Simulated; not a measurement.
A set of 12 reactions (ligand exchange), with CCSD(T)/CBS values in kJ/mol:

```
                                                                                           reaction      ΔE
`[SiH3][SiH2][SiH2][SiH2][GeH2][SiH3]` + `C#CO` → `C#C[O][GeH2][SiH3]` + `[SiH3][SiH2][SiH2][SiH3]`    -2.5
                                                `[SiH3]BS[SiH3]` + `NBO` → `OBN[SiH3]` + `BS[SiH3]`   -56.9
                       `[F][AlH][SiH2]Cl` + `C=C[SiH](N)Cl` → `C=C[SiH](Cl)N[SiH2]Cl` + `[F][AlH2]`   -68.1
                                      `C[SiH2]O[SiH2]F` + `CC(=O)O` → `CC(=O)O[SiH2]F` + `C[SiH2]O`    35.6
                                             `CB[S][GeH3]` + `CC(=O)O` → `CBOC(C)=O` + `[SH][GeH3]`   -16.7
                                       `[F][Ga]([F])[I]` + `O[SiH3]` → `[F][Ga]([F])[O][SiH3]` + HI    61.4
                       `[F][GaH][GaH2]` + `[SiH3]N[SiH3]` → `[SiH3][N]([SiH3])[GaH2]` + `[F][GaH2]`   -26.5
                                           `N#[C][In]([F])[F]` + H₂Se → `[F][In]([F])[SeH]` + `C#N`   -94.7
                                      `CN(C)[SiH](C)C` + `S[SiH2]Cl` → `C[SiH](C)S[SiH2]Cl` + `CNC`   -27.2
                           `O[SiH]([GeH3])[CH2][GaH2]` + `SS` → `S[S][GeH3]` + `O[SiH2][CH2][GaH2]`   -32.2
                                 `[Cl][Sc]([Cl])[Cl]` + `O[SiH3]` → `[SiH3][O][Sc]([Cl])[Cl]` + HCl     3.3
                                `[SiH3]C([SiH3])S` + `C=C[SiH2]O` → `C=C[SiH2]O[SiH3]` + `[SiH3]CS`  -101.9
```

Computed with an electronic-structure code on PBE0-D4/def2-TZVP structures; ΔE is electronic, products minus reactants. CBS: MP2 limit from def2 TZ/QZ plus the TZ coupled-cluster correction, frozen cores. This one scheme is used for every species. DFT in def2-TZVPP. B3LYP here is the variant with VWN-RPA as its local correlation; programs differ in this. def2 core potentials past Kr. For Ga, Ge, I, In, Sc, Se outer-core shells are correlated without core-valence functions, which leaves a few kJ/mol of doubt a bond. Scalar relativity is left out up to krypton. Each species was taken in one conformer, which may not be the lowest. Close contacts that the SMILES don't draw, and that count in the energies: Ga···O 2.24 Å in `O[SiH]([GeH3])[CH2][GaH2]`; Ga···O 2.24 Å in `O[SiH2][CH2][GaH2]`.

Task: Give the mean, mean absolute and largest difference (level minus CCSD(T)/CBS, kJ/mol) for: PBE-D4, B3LYP-D4, ωB97X-V, B2PLYP, r2SCAN, PBE0, B3LYP, HF/def2-TZVPP, MP2/def2-TZVPP, SCS-MP2/def2-TZVPP, CCSD(T)/def2-TZVPP, HF/def2-QZVPP, HF/CBS(def2), CCSD/CBS(def2). (Estimate.)

Result: Computed: 
```
             level  mean  mean absolute  largest
            PBE-D4   8.4           10.0     20.2
          B3LYP-D4   0.5            3.1      8.8
           ωB97X-V   0.5            2.8     -7.9
            B2PLYP  -1.1            4.7    -16.8
            r2SCAN   2.6            4.3      9.7
              PBE0   6.8            7.6     20.5
             B3LYP   1.3            7.9     20.5
     HF/def2-TZVPP  -6.6           14.5    -36.5
    MP2/def2-TZVPP  -3.0            5.1    -11.8
SCS-MP2/def2-TZVPP  -4.6            7.0    -16.4
CCSD(T)/def2-TZVPP  -0.5            3.1     10.4
     HF/def2-QZVPP  -7.5           15.5    -38.6
      HF/CBS(def2)  -7.6           15.6    -38.9
    CCSD/CBS(def2)  -0.6            2.0     -4.9
```

The largest T1 diagnostic in the set is 0.017, for `N#[C][In]([F])[F]` (customary mark 0.02).

CCSD(T)/CBS is a level of theory with its own doubt, and the functionals carry their triple-zeta basis error, so these figures describe this set and don't rank the functionals.

Wall-clock times of runs on species here (2 to 20 atoms): PBE-D4/def2-TZVPP single point (46 runs), 0.25 to 11 s each on 2 to 4 threads, plus one NVIDIA H100 GPU for 5 of the runs; B3LYP-D4/def2-TZVPP single point (46 runs), 0.25 to 17 s each on 2 to 4 threads, plus one NVIDIA H100 GPU for 5 of the runs; wB97X-V/def2-TZVPP single point (46 runs), 0.6 to 21 s each on 2 to 4 threads, plus one NVIDIA H100 GPU for 5 of the runs; MP2/def2-QZVPP single point (34 runs), 4.2 to 55 s each on 2 to 4 threads, plus one NVIDIA H100 GPU for 6 of the runs; PBE0-D4/def2-TZVP relaxation (46 runs), 0.65 s to 4 min each on 2 to 4 threads, plus one NVIDIA H100 GPU for 6 of the runs; PBE0-D4/def2-TZVP vibrational analysis (40 runs), 1.5 s to 4.9 min each on 2 to 4 threads, plus one NVIDIA H100 GPU for 2 of the runs. They ran on various AMD EPYC, Arm Neoverse and Intel Xeon processors (where recorded). Some hosts and some GPUs were shared with other jobs. The program was a development build.
